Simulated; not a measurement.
Values are calculated unless marked as measured or tabulated.
Q: Ionisation of the americium ion Am3+, [Rn] 5f6, to [Rn] 5f5 as the strength of local exchange is varied. Code: a radial shooting solver on a logarithmic mesh with Libxc functionals. Model: scalar-relativistic Kohn-Sham, Slater X-alpha exchange (alpha = 2/3 is LDA exchange), no correlation, spin-polarised, spherical densities, finite nucleus; open shells are filled with parallel spins first (spin-orbit coupling, left out, can overturn this in heavy ions); Fermi nuclear charge, rms radius 5.9048 fm.

alpha  E(Am3+) (hartree)  exchange (hartree)  IE (eV)  -e of the level emptied (eV)  <r> of it (bohr)
0.667        -30340.1431           -474.9498   37.044                   29.640 (5f)             1.238
0.714        -30373.9162           -508.9960   38.370                   30.881 (5f)             1.225
0.745        -30396.2131           -531.4935   39.259                   31.715 (5f)             1.216
0.799        -30435.0929           -570.7611   40.831                   33.195 (5f)             1.202
0.893        -30502.8935           -639.3539   43.643                   35.851 (5f)             1.179
?            -30307.1259           -441.7013   35.769                   28.450 (5f)             1.251

Which alpha was used in the last row?

A: alpha = 0.621. NIST Atomic Spectra Database: 36.8 +/- 0.4 eV (semi-empirical). The Delta-SCF value meets it near alpha = 0.66. Open shells are spherical and high-spin; term and fine-structure splittings are not resolved. Spin-orbit splitting is averaged out at the scalar-relativistic level.

Run times: 12 timed runs behind this took 0.39 to 0.42 s of wall time each (median 0.4 s), on one thread (processor not recorded).
